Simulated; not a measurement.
All-electron atom: Np2+ in [Rn] 5f5. Calculated with a radial shooting solver on a logarithmic mesh with Libxc functionals: scalar-relativistic Kohn-Sham, exchange-only r2SCAN, spin-polarised, spherical densities, finite nucleus; open shells are filled with parallel spins first (spin-orbit coupling, left out, can overturn this in heavy ions); meta-GGA in the generalised Kohn-Sham scheme; Fermi nuclear charge, rms radius 5.7436 fm.

Local quantities along the radius. ELF = 1/(1 + alpha^2) is the electron localisation function; alpha = (tau - tau_W)/tau_unif compares the Pauli kinetic energy density with that of the uniform gas (summed over spins); s = |grad rho|/(2 (3 pi^2)^(1/3) rho^(4/3)) is the reduced gradient; 4 pi r^2 rho is in e/bohr. tau is taken from the large components.

r (bohr),ELF,alpha,s,4 pi r^2 rho
0.0008641,1.000,0.01964,1.005,19.29
0.001014,1.000,0.02104,0.9292,23.76
0.00119,0.999,0.02276,0.8643,29.10
0.001397,0.999,0.02489,0.8093,35.44
0.001626,0.999,0.02742,0.7656,42.44
0.001908,0.999,0.03079,0.7279,50.92
0.002239,0.999,0.03514,0.6983,60.51
0.002627,0.998,0.04087,0.6762,71.11
0.003059,0.998,0.04811,0.6619,81.92
0.003589,0.997,0.05847,0.6539,93.72
0.004212,0.995,0.07305,0.6529,105.4
0.004943,0.991,0.09409,0.6589,116.2
0.005754,0.985,0.1235,0.6708,124.9
0.006753,0.972,0.1703,0.6894,131.4
0.007925,0.944,0.2435,0.7123,134.6
0.0093,0.885,0.3597,0.7350,134.1
0.01083,0.781,0.5302,0.7481,130.6
0.0127,0.616,0.7903,0.7376,125.1
0.01491,0.449,1.109,0.6819,119.9
0.0175,0.350,1.363,0.5716,118.3
0.02053,0.344,1.382,0.4336,123.0
0.0239,0.421,1.173,0.3286,134.4
0.02805,0.559,0.8875,0.2821,152.0
0.03292,0.684,0.6796,0.2970,170.2
0.03863,0.743,0.5888,0.3501,182.0
0.04497,0.725,0.6162,0.4143,181.9
0.05277,0.616,0.7903,0.4684,170.0
0.06193,0.445,1.117,0.4598,153.6
0.07267,0.350,1.362,0.3529,144.9
0.0846,0.406,1.210,0.2331,150.9
0.09928,0.572,0.8651,0.2047,167.3
0.1165,0.693,0.6657,0.2730,177.0
0.1367,0.682,0.6832,0.3821,165.2
0.1592,0.520,0.9600,0.4584,137.7
0.1868,0.324,1.446,0.3874,112.7
0.2192,0.357,1.342,0.1957,110.0
0.2572,0.579,0.8535,0.1605,123.1
0.2995,0.708,0.6427,0.2585,127.4
0.3514,0.688,0.6732,0.4076,108.7
0.4124,0.512,0.9754,0.5396,76.78
0.4839,0.318,1.466,0.5139,52.10
0.5679,0.368,1.310,0.3366,42.53
0.6611,0.578,0.8552,0.3052,40.13
0.7759,0.649,0.7353,0.4069,35.26
0.9105,0.551,0.9024,0.5208,26.93
1.068,0.417,1.181,0.5599,19.18
1.244,0.401,1.222,0.5209,14.45
1.46,0.506,0.9888,0.5196,11.33
1.713,0.597,0.8219,0.6304,8.546
2.01,0.582,0.8473,0.8519,5.656
2.34,0.456,1.093,1.185,3.251
2.746,0.241,1.776,1.741,1.504
3.223,0.074,3.527,2.653,0.5715
3.782,0.015,8.136,4.175,0.1799
4.403,0.003,19.27,6.580,0.05144
5.167,0.000,48.29,10.95,0.01199
6.063,0.000,125.2,19.38,0.002407
7.115,0.000,367.4,37.81,0.0003924

On this mesh the ELF has minima near r = 0.021, 0.073, 0.19, 0.48, 1.2 bohr, which separate the shells, and maxima near 0.039 (0.74), 0.12 (0.69), 0.30 (0.71), 0.78 (0.65), 1.7 (0.60).

Self-consistent cycle (total energy in hartree, residual of the potential): 1: -28725.67477, 2e+01; 2: -28741.52232, 8e+00; 3: -28745.10278, 1e+00; 4: -28745.27634, 8e-01; 5: -28745.36789, 3e-01; 6: -28745.42314, 7e-02; 7: -28745.42578, 2e-03; 8: -28745.42583, 3e-03; 9: -28745.42585, 2e-04; 10: -28745.42584, 3e-05; 11: -28745.42584, 1e-05; 12: -28745.42584, 1e-06.

The calculation behind this needed 0.33 s (wall time) on one thread (processor not recorded).
